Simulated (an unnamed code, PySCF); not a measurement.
Molecule: LiOH (charge 0, triplet). 
Coordinates optimised at B3LYP-D3(BJ)/def2-TZVP (unnamed code):
```xyz
3

Li    -1.0991    -0.9803    -0.4215
O      0.3506     0.3210     0.0318
H      0.4927     0.3729     1.0101
```
Charge 0, spin multiplicity 3.

Total electronic energies in hartree. Correlated levels leave the core frozen; radicals and triplets are spin-unrestricted; no spin-orbit term is included. No relativistic terms. CBS marks a two-point X^-3 extrapolation of the correlation energy; Hartree-Fock from the larger set.

```csv
level,program,energy (Eh)
HF/6-31G*,unnamed code,-82.82198
M06-L-D4/def2-TZVPD,PySCF + dftd4,-83.24679
B3LYP-D4/def2-TZVPD,unnamed code + dftd4,-83.27481
PBE0/def2-TZVPD,PySCF,-83.16514
BHLYP-D4/def2-TZVPD,unnamed code + dftd4,-83.23226
LC-wPBE-D3(BJ)/def2-TZVPD,unnamed code + dftd3,-83.20424
MP2/6-31G,unnamed code,-82.89580
CCSD/def2-TZVPP,unnamed code,-83.07735
"CCSD(T)/CBS(def2-TZVPPD,def2-QZVPPD)",unnamed code,-83.1171
```

Totals of different functionals don't rank their quality; only differences between species are comparable.
